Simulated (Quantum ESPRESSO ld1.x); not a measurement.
Species: Cf3+. Configuration: [Rn] 5f9 (the NIST ground configuration). Method: Dirac Kohn-Sham, revPBE, spin-unpolarised, spherical densities, point nucleus; open shells are shared between the two j in proportion to 2j + 1; computed with ld1.x of Quantum ESPRESSO 7.5.

Radial electron density D(r) = 4 pi r^2 rho(r):

r (bohr),D(r) (e/bohr)
0.0007952,25.22
0.0009183,30.09
0.001069,36.11
0.001235,42.72
0.001426,50.28
0.00166,59.35
0.001917,68.96
0.002214,79.50
0.002577,91.47
0.002977,103.4
0.003438,115.4
0.004002,127.8
0.004622,138.5
0.005338,147.5
0.006214,154.4
0.007176,157.8
0.008288,157.9
0.009648,154.6
0.01114,149.1
0.01287,143.0
0.01498,138.1
0.0173,137.4
0.01998,142.2
0.02326,153.6
0.02686,168.3
0.03102,182.7
0.03612,191.9
0.04171,190.9
0.04817,180.8
0.05608,165.9
0.06477,157.1
0.0748,160.0
0.08708,174.5
0.1006,187.9
0.1161,187.4
0.1352,166.9
0.1561,139.5
0.1803,122.8
0.2099,126.0
0.2424,138.2
0.28,139.0
0.326,117.6
0.3765,86.30
0.4348,61.43
0.5061,50.29
0.5845,48.21
0.6751,45.28
0.7859,37.93
0.9076,29.54
1.048,22.58
1.22,17.22
1.409,13.05
1.627,9.151
1.895,5.514
2.188,2.923
2.527,1.310
2.942,0.4635
3.397,0.1418
3.924,0.03451
4.568,0.005832
5.275,0.0008041

D(r) has 4 maxima, at r = 0.00771, 0.0382, 0.108, 0.263 bohr, and minima at 0.0165, 0.0674, 0.189 bohr, inside which lie 2.11, 10.81, 30.24 electrons.

Cost: the calculation behind this needed 1.8 s of wall time on one thread (processor not recorded).
